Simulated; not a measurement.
Values are calculated unless marked as measured or tabulated.
The dysprosium ion Dy+, 65 electrons, occupied as [Xe] 4f10 6s1. Level of theory: non-relativistic Kohn-Sham, r2SCAN, spin-polarised, spherical densities, point nucleus; open shells are filled with parallel spins first (spin-orbit coupling, left out, can overturn this in heavy ions); meta-GGA in the generalised Kohn-Sham scheme; relativity is left out, which matters for an element this heavy (a radial shooting solver on a logarithmic mesh with Libxc functionals).

Radial electron density D(r) = 4 pi r^2 rho(r):

r (bohr),D(r) (e/bohr),spin D(r)
0.001211,3.216,0.000142
0.001641,5.582,0.000246
0.002242,9.624,0.000423
0.003038,15.92,0.000696
0.00415,25.66,0.00111
0.00567,39.23,0.00166
0.007684,55.37,0.00225
0.0105,71.84,0.00268
0.01423,82.48,0.00257
0.01944,83.28,0.00170
0.02634,77.33,0.000731
0.03599,78.40,0.00142
0.04877,96.13,0.00427
0.06663,114.1,0.00503
0.0903,105.3,0.00779
0.1234,89.63,0.0806
0.1672,99.80,0.409
0.2284,91.05,1.31
0.3121,51.93,2.99
0.4229,50.03,4.82
0.5778,51.90,5.18
0.783,28.33,3.88
1.07,13.89,2.19
1.45,9.104,0.808
1.981,3.962,0.150
2.684,1.092,0.229
3.667,0.4234,0.339
4.97,0.1915,0.188
6.79,0.03462,0.0345
9.202,0.001884,0.00188

D(r) has 4 maxima, at r = 0.0170, 0.0705, 0.187, 0.508 bohr, and minima at 0.0304, 0.125, 0.363 bohr, inside which lie 1.96, 11.39, 29.67 electrons.

Timing: the run behind this took 0.22 s on one thread (processor not recorded).
